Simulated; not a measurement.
Results of a calculation; reference values are marked as such.
Species: Lv I. Configuration: [Rn] 5f14 6d10 7s2 7p2 6f2 (a chosen configuration; the ground configuration is not known). Code: a radial shooting solver on a logarithmic mesh with Libxc functionals. Model: Dirac Kohn-Sham, PBEsol, spin-unpolarised, spherical densities, point nucleus; open shells are shared between the two j in proportion to 2j + 1.

Radial electron density D(r) = 4 pi r^2 rho(r):

```
   r/bohr * D(r) (the largest magnitude, 239, reaches the edge; | marks zero)
   0.0031 |                                              *
 0.003697 |                                                 *
 0.004409 |                                                  *
 0.005299 |                                                  *
 0.006319 |                                                 *
 0.007535 |                                              *
 0.009057 |                                           *
   0.0108 |                                         *
  0.01288 |                                        *
  0.01548 |                                          *
  0.01846 |                                              *
  0.02201 |                                                  *
  0.02646 |                                                     *
  0.03155 |                                                     *
  0.03762 |                                                 *
  0.04522 |                                             *
  0.05392 |                                             *
   0.0643 |                                                 *
  0.07729 |                                                      *
  0.09216 |                                                      *
   0.1099 |                                               *
   0.1321 |                                       *
   0.1575 |                                       *
   0.1878 |                                           *
   0.2258 |                                         *
   0.2692 |                               *
    0.321 |                     *
   0.3859 |                  *
   0.4601 |                  *
   0.5487 |                *
   0.6595 |            *
   0.7865 |        *
   0.9378 |      *
    1.127 |    *
    1.344 |   *
    1.603 | *
    1.927 |*
    2.297 |*
     2.74 *
    3.293 *
    3.927 *
    4.682 *
    5.628 *
    6.711 *
    8.003 *
    9.619 *
    11.47 *
    13.68 *
    16.44 *
    19.61 *
    23.38 *
     28.1 *
```

D(r) has 6 maxima, at r = 0.00481, 0.0287, 0.0844, 0.199, 0.456, 8.81 bohr, and minima at 0.0126, 0.0506, 0.145, 0.389, 5.72 bohr, inside which lie 2.32, 10.44, 30.33, 63.84, 114.31 electrons.

The run behind this needed 0.33 s of wall time on one thread (processor not recorded).
